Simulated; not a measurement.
[RuCp(C5H4F)]+ (C₁₀H₉FRu⁺). The state is a doublet with charge 1. Geometry r2SCAN-D4/def2-SVP; atoms count from 1.

```xyz
21

Ru    0.185   -0.038   -0.094
C     0.752    0.283    2.031
C    -0.266    1.222    1.650
C     0.251    2.062    0.607
C     1.574    1.622    0.316
C     1.884    0.521    1.203
H     0.667   -0.480    2.806
H    -1.264    1.289    2.086
H    -0.278    2.880    0.117
H     2.237    2.051   -0.437
H     2.821   -0.040    1.231
C     0.030   -1.485   -1.819
F     1.057   -1.849   -2.543
C    -0.361   -2.122   -0.599
C    -1.507   -1.394   -0.134
C    -1.752   -0.295   -1.032
C    -0.763   -0.322   -2.072
H     0.073   -3.028   -0.177
H    -2.098   -1.647    0.748
H    -2.562    0.431   -0.952
H    -0.680    0.339   -2.934
```

In the def2 sets Ru takes a core potential; there is no spin–orbit coupling.

Problem. Estimate the Mulliken populations from the PBE0/def2-TZVP orbitals of the program.

Solution. 
```csv
atom,charge (e),spin (α − β),d electrons
Ru1,0.37,0.89,6.53
C2,-0.10,0.01,–
C3,-0.14,-0.03,–
C4,-0.11,0.01,–
C5,-0.14,0.02,–
C6,-0.14,0.04,–
H7,0.19,0.00,–
H8,0.19,0.00,–
H9,0.19,0.00,–
H10,0.19,0.00,–
H11,0.19,0.00,–
C12,0.33,0.08,–
F13,-0.11,0.03,–
C14,-0.19,-0.03,–
C15,-0.14,0.01,–
C16,-0.14,0.01,–
C17,-0.19,-0.03,–
H18,0.20,0.00,–
H19,0.19,0.00,–
H20,0.19,0.00,–
H21,0.20,0.00,–
```
Mulliken values and Mayer orders depend strongly on the basis.

Problem. Where does the spin sit?

Solution. Summed by element: Ru 0.89, C 0.08, H 0.01, F 0.03, of 1 unpaired in all. Largest on single atoms: Ru1 0.89, C12 0.08, C6 0.04.

Problem. And the Mayer bond orders between bonded heavy atoms (over 0.3)?

Solution. Ru1–C2 0.44 (2.22 Å); Ru1–C3 0.46 (2.20 Å); Ru1–C4 0.45 (2.21 Å); Ru1–C5 0.49 (2.20 Å); Ru1–C6 0.48 (2.21 Å); Ru1–C12 0.39 (2.26 Å); Ru1–C14 0.50 (2.21 Å); Ru1–C15 0.49 (2.17 Å); Ru1–C16 0.49 (2.17 Å); Ru1–C17 0.50 (2.21 Å); C2–C3 1.17 (1.44 Å); C2–C6 1.24 (1.42 Å); C3–C4 1.17 (1.44 Å); C4–C5 1.23 (1.42 Å); C5–C6 1.14 (1.45 Å); C12–F13 1.17 (1.31 Å); C12–C14 1.17 (1.43 Å); C12–C17 1.17 (1.43 Å); C14–C15 1.14 (1.43 Å); C15–C16 1.16 (1.44 Å); C16–C17 1.14 (1.43 Å).
